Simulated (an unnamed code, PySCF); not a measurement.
This PySCF input computes a CCSD(T)/cc-pVDZ energy:

```python
from pyscf import gto, scf, mp, cc as ccmod

mol = gto.M(
    atom='''
    F    -0.00000000   -0.00000000   -1.14968044
    H     0.00000000    0.00000000    0.00000000
    F     0.00000000    0.00000000    1.14968044
    ''',
    basis='cc-pvdz',
    charge=-1,
    spin=0,
    verbose=4,
)

mf = scf.RHF(mol)
mf.conv_tol = 1e-10
mf.max_cycle = 100
mf.kernel()
mp2 = mp.MP2(mf, frozen=2).run()
cc = ccmod.CCSD(mf, frozen=2)
cc.max_cycle = 100
cc.kernel()
et = cc.ccsd_t()
print(f'E(CCSD(T)) = {cc.e_tot + et:.9f}')
```

Question: Write an input for the same energy in the unnamed code and say what it gives.

Answer: 
Unnamed-code input:
```yaml
crystal:
  periodic: [false, false, false]
  atoms:
    - {symbol: F, position_ang: [-0.00000000, -0.00000000, -1.14968044]}
    - {symbol: H, position_ang: [0.00000000, 0.00000000, 0.00000000]}
    - {symbol: F, position_ang: [0.00000000, 0.00000000, 1.14968044]}
basis:
  gaussian:
    orbitals: cc-pVDZ
total_charge: -1
magnetization: {spin_polarized: false}
correlation: {method: ccsd_t, electrons: outside_noble_gas}
```
It gives -199.88564 Eh, and PySCF -199.88564 Eh, a difference of 0.00 mEh.

It need not be the lowest isomer of its formula.
